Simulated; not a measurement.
The numbers below are computed, except where a source is named.
Species: Fl1.5+. Configuration: [Rn] 5f14 6d10 7s2 7p(up 0.25, down 0.25) (fractional occupations, a model configuration).

Code: a radial shooting solver on a logarithmic mesh with Libxc functionals. Model: scalar-relativistic Kohn-Sham, BLYP, spin-polarised, spherical densities, finite nucleus; Fermi nuclear charge, rms radius 6.1 fm (estimated from 0.836 A^(1/3) + 0.57 fm).

Energy parts (eV):
| part | energy |
|---|---|
| total | -1339673.74 |
| kinetic | 1802237.29 |
| electron-nucleus | -3594932.71 |
| Hartree | 472281.43 |
| exchange-correlation | -19259.74 |

Orbitals (lengths in bohr, moments of r in powers of bohr; <r^-3> diverges for s and p1/2; r(max) is where P^2 peaks; r(90%) holds 90 % of the orbital's charge):
\begin{tabular}{lrrrrr}
orbital & occ. & eigenvalue (eV) & r(90%) & r(max) & <r^-3> \\ \hline
1s & 2 & -201852.8 & 0.0181 & 0.005008 & - \\
2s & 2 & -41476.69 & 0.0631 & 0.03307 & - \\
2p & 6 & -30746.83 & 0.0669 & 0.03107 & 126800 \\
3s & 2 & -11175.11 & 0.154 & 0.09615 & - \\
3p & 6 & -8320.525 & 0.172 & 0.1054 & 33630 \\
3d & 10 & -6652.100 & 0.164 & 0.08757 & 2867 \\
4s & 2 & -3229.966 & 0.318 & 0.2134 & - \\
4p & 6 & -2307.265 & 0.362 & 0.2406 & 9841 \\
4d & 10 & -1673.159 & 0.382 & 0.2436 & 793.2 \\
4f & 14 & -1093.436 & 0.373 & 0.2049 & 186.2 \\
5s & 2 & -862.2501 & 0.614 & 0.4242 & - \\
5p & 6 & -553.6576 & 0.718 & 0.4888 & 2852 \\
5d & 10 & -321.1256 & 0.822 & 0.5369 & 204.3 \\
5f & 14 & -109.5568 & 1.01 & 0.5882 & 35.85 \\
6s & 2 & -173.6386 & 1.24 & 0.8344 & - \\
6p & 6 & -88.7248 & 1.57 & 1.015 & 597.1 \\
6d & 10 & -28.2537 & 2.28 & 1.294 & 26.45 \\
7s & 2 & -26.2592 & 3.05 & 1.873 & - \\
7p & 0.5 & -12.6419 & 4.52 & 2.658 & 56.86 \\
\end{tabular}

The highest occupied level is 7p at -12.642 eV. Summed over all electrons, <r^2> = 68.08 bohr^2, which gives a Langevin (diamagnetic) susceptibility term of -53.9 x 10^-6 cm^3/mol. The density falls to 0.001 e/bohr^3 at r = 4.01 bohr.

The calculation behind this took 0.55 s of wall time on one thread (processor not recorded).
